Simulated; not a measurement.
Reactions of `COCC#N`.

Computed with an electronic-structure code on PBE0-D4/def2-TZVP structures; ΔE is electronic, products minus reactants. CCSD(T)/CBS adds triple-zeta CCSD(T) − MP2 to the extrapolated MP2 energy (def2 sets, frozen cores). Small cases extrapolate CCSD(T) itself. DFT in def2-TZVPP. No spin–orbit coupling; open shells (•) take unrestricted orbitals. Spin–orbit coupling would lower the free atoms: a little for C, O. Bonds to Se are less sure, by a few kJ/mol each and by 10 to 20 or more in all where they break to atoms, as the def2 sets lack core-valence functions. Scalar relativity is left out up to krypton. One conformer a species, not always the lowest.

```
                             reaction  B2PLYP (eV)  r2SCAN-D4 (eV)  CCSD(T)/CBS(def2) (eV)
               `COCC#N` → `CC(=N)C=O`        -0.27           -0.42                   -0.28
               `COCC#N` → `C=C(O)C=N`        -0.22           -0.46                   -0.26
     `COCC#N` → 3 C• + 5 H• + N• + O•        42.80           43.04                   42.97
`COCC#N` + H₂Se → `N#CC[SeH]` + CH₃OH        -0.23           -0.20                   -0.26
                `COCC#N` → `NC1=COC1`         1.21            0.94                    1.12
              `COCC#N` → `NC1=C(O)C1`         1.76            1.46                    1.71
                 `COCC#N` → `NCC=C=O`         0.05           -0.16                    0.10
  `COCC#N` + CH₃NH₂ → `CNCOC` + `C#N`         0.20            0.20                    0.16
   `COCC#N` + CH₃SH → `COCSC` + `C#N`         0.15            0.13                    0.09
     `COCC#N` + H–F → `N#CCF` + CH₃OH         0.24            0.26                    0.34
```

Largest T1 diagnostic: 0.014, for `C#N`.

Extrapolated directly: `COCC#N` → 3 C• + 5 H• + N• + O•.

Wall times of runs on species here (2 to 14 atoms): PBE0-D4/def2-TZVPP single point (16 runs), 0.15 to 5.5 s each; PBE0-D4/def2-TZVP vibrational analysis (16 runs), 1.2 s to 5.5 min each. They ran on 2 to 4 threads of various AMD EPYC, Arm Neoverse and Intel Xeon processors (where recorded). Some hosts were shared with other jobs. The program was a development build.
